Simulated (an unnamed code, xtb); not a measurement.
One start, two levels: NbF5 (intended: SMILES [F][Nb]([F])([F])([F])[F]), all coordinates scaled by 1.25.

```xyz
6

Nb    -0.0001     0.0012    -0.0003
F      0.7684     0.7324    -2.0092
F      0.4567     1.1761     1.8891
F     -1.2215    -1.9108     0.1212
F      1.8708    -1.1790     0.2877
F     -1.8744     1.1801    -0.2885
```
Charge 0, spin multiplicity 1.

With GFN2-xTB (xtb) the first stationary point (minimum) lies 329.1 kJ/mol below the start; the intended bonds are there; point group D3h.

What does PBE0/def2-TZVP with def2 ECPs, restricted in the unnamed code give from the same start?

The same connectivity: the first stationary point (minimum) lies 806.2 kJ/mol below the start; the intended bonds are there; point group D3h.
Bond lengths (Å): Nb1–F2 1.831, Nb1–F3 1.831, Nb1–F4 1.831, Nb1–F5 1.864, Nb1–F6 1.864; angles (°): F2–Nb1–F3 120.0, F2–Nb1–F4 120.0, F2–Nb1–F5 90.0, F2–Nb1–F6 90.0, F3–Nb1–F4 120.0, F3–Nb1–F5 90.0, F3–Nb1–F6 90.0, F4–Nb1–F5 90.0, F4–Nb1–F6 90.0, F5–Nb1–F6 180.0.  Bonds are judged by distance (1.2 times the sum of covalent radii, 1.32 for bridging hydrogen, 1.5 where pieces are held stiffly; atoms across a flat four-ring of two O, N, S or halogen bridges, and doubly bridged s-block atoms, are not joined).
